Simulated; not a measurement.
Total energies of BeMe(SeMe) (C2H6BeSe) from the program at PBE0-D4/def2-TZVP, gas phase (1 Eh = 27.2114 eV = 2625.5 kJ/mol). The reference geometry is relaxed at r2SCAN-D4/def2-SVP.

```xyz
10

Be   -0.127   -0.494    0.805
C     0.102   -2.136    0.565
H     1.153   -2.396    0.345
H    -0.506   -2.534   -0.268
H    -0.182   -2.722    1.459
Se   -0.415    1.504    1.104
C    -0.052    2.094   -0.754
H     0.995    1.908   -1.023
H    -0.242    3.175   -0.770
H    -0.726    1.601   -1.465
```

```tsv
state	geometry	energy (Eh)
charge 0 singlet	reference	-2495.78249
charge 1 doublet	reference	-2495.45911
charge 1 doublet	relaxed at r2SCAN-D4/def2-SVP	-2495.46487
free Be atom (singlet)	–	-14.63549
free C atom (triplet)	–	-37.80537
free H atom (doublet)	–	-0.50104
free Se atom (triplet)	–	-2401.20505
```

Q: Work out the vertical ionisation energy to the doublet.

A: E(charge 1 doublet) − E(charge 0 singlet) = -2495.45911 − (-2495.78249) = 0.32338 Eh = 8.80 eV. For comparison, −ε of the highest occupied level is 6.61 eV at this level, 2.19 eV less.

Q: How much does the charge 1 doublet relax, and what is the adiabatic ionisation energy?

A: Relaxation: -2495.45911 − (-2495.46487) = 0.00576 Eh = 0.16 eV. Adiabatic ionisation energy: 0.31762 Eh = 8.64 eV, without zero-point energy. 

Q: What is the binding energy per atom against free atoms?

A: Atoms: 1 × (-14.63549) + 2 × (-37.80537) + 6 × (-0.50104) + 1 × (-2401.20505) = -2494.45752 Eh. Binding: -2494.45752 − (-2495.78249) = 1.32497 Eh = 36.05 eV, or 3.61 eV for each of 10 atoms (no zero-point energy, no counterpoise term).

Time and hardware: 3 timed runs behind this (PBE0-D4/def2-TZVP single point; inputs of 10 atoms) took 4.3 to 4.4 s of wall time each, on 4 threads of AMD EPYC 7R43. Launch command: `dft run in.yaml --threads 4 --pin off --events-out ev --progress --plain --max-ram 3916MiB`. The hosts were shared, and the program was a development build.
